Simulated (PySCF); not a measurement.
From PBE to CCSD(T): MF along the sixth-period p block

PBE and CCSD(T) in PySCF with def2-SVP on every atom (core potentials on Tl, Pb, Bi, At), for the lowest determinant that a PBE0 search found; no spin–orbit coupling.

```tsv
molecule	state (unpaired electrons)	PBE Re (Å)	PBE ωe (cm⁻¹)	PBE De (eV)	CCSD(T) Re (Å)	CCSD(T) ωe (cm⁻¹)	CCSD(T) De (eV)
TlF	singlet (closed shell)	2.116	492	5.31	?	?	?
PbF	doublet (π ↑)	2.087	526	4.79	2.069	549	3.90
BiF	triplet (π ↑↑)	2.068	548	4.06	2.055	564	3.03
AtF	singlet (closed shell)	2.065	554	3.07	2.058	557	2.18
```

Problem. Estimate the CCSD(T) values of TlF by adding the mean shift from PBE to CCSD(T) of the other rows, and compare with the calculation.

Solution. The mean shifts are -1.3 pm, +14 cm⁻¹ and -0.94 eV, which give 2.103 Å, 506 cm⁻¹ and 4.37 eV. CCSD(T)/def2-SVP gives Re = 2.095 Å, ωe = 516 cm⁻¹, De = 4.55 eV.

Problem. What are the mean differences of PBE from CCSD(T) over the whole series?

Solution. Re +1.5 pm, ωe -16 cm⁻¹, De +0.89 eV.

In a basis of this size CCSD(T) is itself not converged; it tends to give bonds that are too long and too weak.

Correlated steps freeze 5 core orbitals. Correlated levels converge slowly with the basis: in double zeta they bind strong bonds too weakly, by up to about 1 eV, and carry superposition errors of some tenths. These are scalar-relativistic numbers at best; spin–orbit coupling would shift them, the dissociation energy most. Where the molecule has an RHF reference, its open-shell atoms are computed with UHF. States were picked by a PBE0 search and need not be the measured ground states.
